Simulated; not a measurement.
Input:

```yaml
crystal:
  periodic: [false, false, false]
  atoms:
    - { symbol: C, position_ang: [-0.855796, 0.858907, -0.709088] }
    - { symbol: "N", position_ang: [-0.506494, -0.082559, 0.3289] }
    - { symbol: Si, position_ang: [1.034208, -0.737097, 0.618452] }
    - { symbol: F, position_ang: [1.445433, -1.922119, -0.408887] }
    - { symbol: H, position_ang: [-1.324108, 0.385581, -1.581139] }
    - { symbol: H, position_ang: [-1.538829, 1.629788, -0.336803] }
    - { symbol: H, position_ang: [0.043762, 1.370709, -1.061885] }
    - { symbol: H, position_ang: [-1.300079, -0.527427, 0.760191] }
    - { symbol: H, position_ang: [1.034477, -1.340793, 1.962541] }
    - { symbol: H, position_ang: [2.050526, 0.313909, 0.430819] }
basis:
  gaussian: { orbitals: def2-SVP }
hamiltonian:
  xc: { name: BHLYP }
  dispersion: d4
neb:
  order_check: false
  images: 5
  f_tol: 0.05
  max_iterations: 60
  final_atoms:
    - { symbol: C, position_ang: [-0.97890554, 0.60177513, -0.80785539] }
    - { symbol: "N", position_ang: [-0.36869249, 0.20501863, 0.43929364] }
    - { symbol: Si, position_ang: [1.03550839, -0.73378254, 0.61972067] }
    - { symbol: F, position_ang: [2.40921014, 0.08797037, 0.36301635] }
    - { symbol: H, position_ang: [-2.0702332, 0.52293849, -0.76228872] }
    - { symbol: H, position_ang: [-0.72653188, 1.62744001, -1.10416483] }
    - { symbol: H, position_ang: [-0.64300975, -0.0601416, -1.61087433] }
    - { symbol: H, position_ang: [-0.7018432, 0.71760578, 1.23912818] }
    - { symbol: H, position_ang: [1.03029435, -1.81137506, -0.38604264] }
    - { symbol: H, position_ang: [1.0973032, -1.20855022, 2.01316808] }
  initial_path:
    images:
      - { positions_ang: [[-0.855796, 0.858907, -0.709088], [-0.506494, -0.082559, 0.3289], [1.034208, -0.737097, 0.618452], [1.445433, -1.922119, -0.408887], [-1.324108, 0.385581, -1.581139], [-1.538829, 1.629788, -0.336803], [0.043762, 1.370709, -1.061885], [-1.300079, -0.527427, 0.760191], [1.034477, -1.340793, 1.962541], [2.050526, 0.313909, 0.430819]] }
      - { positions_ang: [[-0.86231683, 0.78777714, -0.7253359], [-0.39134013, 0.10517064, 0.36747029], [1.03625547, -0.71602057, 0.61107537], [1.50623006, -1.62617271, -0.54938325], [-1.38335105, 0.18696944, -1.40917812], [-1.56610003, 1.5967814, -0.43910641], [-0.05053914, 1.23376047, -1.24867647], [-1.12619314, -0.25115639, 0.89800516], [0.83520687, -1.53003286, 1.72940529], [2.08524792, 0.16182244, 0.76882505]] }
      - { positions_ang: [[-0.86883766, 0.71664727, -0.74158379], [-0.27618627, 0.29290028, 0.40604058], [1.03830294, -0.69494414, 0.60369873], [1.56702712, -1.33022641, -0.68987951], [-1.4425941, -0.01164213, -1.23721724], [-1.59337106, 1.5637748, -0.54140983], [-0.14484028, 1.09681195, -1.43546794], [-0.95230727, 0.02511422, 1.03581932], [0.63593674, -1.71927272, 1.49626958], [2.11996984, 0.00973588, 1.10683111]] }
      - { positions_ang: [[-0.87535849, 0.64551741, -0.75783169], [-0.1610324, 0.48062991, 0.44461086], [1.04035042, -0.67386771, 0.5963221], [1.62782418, -1.03428012, -0.83037576], [-1.50183716, -0.21025369, -1.06525636], [-1.62064209, 1.5307682, -0.64371324], [-0.23914143, 0.95986342, -1.62225941], [-0.77842141, 0.30138483, 1.17363348], [0.43666662, -1.90851258, 1.26313387], [2.15469177, -0.14235067, 1.44483716]] }
      - { positions_ang: [[-0.90987417, 0.63093665, -0.77450626], [-0.23025243, 0.38875949, 0.44283845], [1.03873641, -0.69383932, 0.60412162], [1.88828617, -0.66019662, -0.43257839], [-1.69130251, 0.0341437, -0.96426715], [-1.32260535, 1.56299214, -0.7971971], [-0.3737642, 0.61986175, -1.61846439], [-0.75289534, 0.44012515, 1.19546505], [0.63454253, -1.87613341, 0.71340837], [1.80222891, -0.49775052, 1.6342808]] }
      - { positions_ang: [[-0.94438986, 0.61635589, -0.79118082], [-0.29947246, 0.29688906, 0.44106604], [1.0371224, -0.71381093, 0.61192114], [2.14874815, -0.28611312, -0.03478102], [-1.88076785, 0.2785411, -0.86327793], [-1.02456861, 1.59521608, -0.95068096], [-0.50838698, 0.27986007, -1.61466936], [-0.72736927, 0.57886546, 1.21729661], [0.83241844, -1.84375423, 0.16368286], [1.44976605, -0.85315037, 1.82372444]] }
      - { positions_ang: [[-0.97890554, 0.60177513, -0.80785539], [-0.36869249, 0.20501863, 0.43929364], [1.03550839, -0.73378254, 0.61972067], [2.40921014, 0.08797037, 0.36301635], [-2.0702332, 0.52293849, -0.76228872], [-0.72653188, 1.62744001, -1.10416483], [-0.64300975, -0.0601416, -1.61087433], [-0.7018432, 0.71760578, 1.23912818], [1.03029435, -1.81137506, -0.38604264], [1.0973032, -1.20855022, 2.01316808]] }
```

Launched with:

```bash
$ dft run input.yaml --threads 1 --pin off --max-ram 2048MiB --backend cpu --events-out ev --progress --plain --runs-dir out
```

Hardware: 1 thread of Intel(R) Xeon(R) Platinum 8488C (Sapphire Rapids), with other jobs on the host.

**Question.** Roughly how long does this run take, and how much memory?

**Answer.** 4.1 min, with a peak of 0.19 GiB, for 11 band iterations.
